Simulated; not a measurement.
Reactions of C$_{2}$H$_{4}$AlClO, SMILES `O[C]([AlH2])=CCl`.

Program: an electronic-structure code. Geometries: PBE0-D4/def2-TZVP. ΔE: electronic, gas phase. CBS: MP2 limit from def2 TZ/QZ plus the TZ coupled-cluster correction, frozen cores. This one scheme is used for every species, atoms too. Double bonds are as drawn, so ΔE can hold a change between cis and trans. Functionals use def2-TZVPP. B3LYP here is the variant with VWN-RPA as its local correlation; programs differ in this. No spin–orbit coupling; open shells (•) take unrestricted orbitals. Spin–orbit coupling would lower the free atoms: a little for Al, C, Cl, O. def2 core potentials past Kr. For Sn outer-core shells are correlated without core-valence functions, so the limit isn't a true one: a few kJ/mol of doubt a bond, and 10 to 20 or more in all where bonds break to atoms. One conformer a species, not always the lowest. Close contacts that the SMILES don't draw, and that count in the energies: H···Al 1.96 Å in `[AlH2][SiH2][CH2][SnH3]`.

| reaction | CCSD(T)/CBS(def2) (eV) |
| --- | --- |
| `O/[C]([AlH2])=C\Cl` + `O[SiH2][CH2][SnH3]` → `[AlH2][SiH2][CH2][SnH3]` + `OC(O)=CCl` | 1.48 |
| `O/[C]([AlH2])=C\Cl` → `O[CH]1[CH2][Al]1[Cl]` | ? |
| `O/[C]([AlH2])=C\Cl` + H₂ → `[AlH2]/[CH]=C/Cl` + H₂O | ? |
| `O/[C]([AlH2])=C\Cl` + H₂ → `O/C=C\Cl` + `[AlH3]` | ? |
| `O/[C]([AlH2])=C\Cl` + `NBN` → `N[B](N)[AlH2]` + `O/C=C\Cl` | 0.53 |
| `O/[C]([AlH2])=C\Cl` + `BS` → `B[S][AlH2]` + `O/C=C\Cl` | -0.93 |
| `O/[C]([AlH2])=C\Cl` + `NCS` → `[AlH2][NH]CS` + `O/C=C\Cl` | -0.96 |
| `O/[C]([AlH2])=C\Cl` + `C=C(N)[SiH3]` → `C=C([SiH3])[NH][AlH2]` + `O/C=C\Cl` | -0.90 |
| `O/[C]([AlH2])=C\Cl` → Al• + 2 C• + Cl• + 4 H• + O• | 32.63 |
| `O/[C]([AlH2])=C\Cl` + `C1C[SiH2]1` → `[AlH2][CH]1C[SiH2]1` + `O/C=C\Cl` | -0.15 |

Q: Fill in the missing values. (An estimate is asked.)

A: the program gave: `O/[C]([AlH2])=C\Cl` → `O[CH]1[CH2][Al]1[Cl]`: -0.89 eV; `O/[C]([AlH2])=C\Cl` + H₂ → `[AlH2]/[CH]=C/Cl` + H₂O: -0.87 eV; `O/[C]([AlH2])=C\Cl` + H₂ → `O/C=C\Cl` + `[AlH3]`: 0.00 eV.

Largest T1 diagnostic: 0.018, for Al•.

Wall-clock times of runs on species here (2 to 13 atoms): PBE0-D4/def2-TZVPP single point (20 runs), 0.05 to 5.5 s each on 2 to 4 threads; PBE0-D4/def2-TZVP relaxation (20 runs), 0.15 to 73 s each on 2 to 4 threads; CCSD(T)/def2-TZVPP single point (20 runs), 0.1 s to 8 min each on 2 to 4 threads; PBE0-D4/def2-TZVP vibrational analysis (15 runs), 0.15 s to 3.6 min each on 2 threads. They ran on various AMD EPYC, Arm Neoverse and Intel Xeon processors (where recorded). Some hosts were shared with other jobs. The program was a development build.
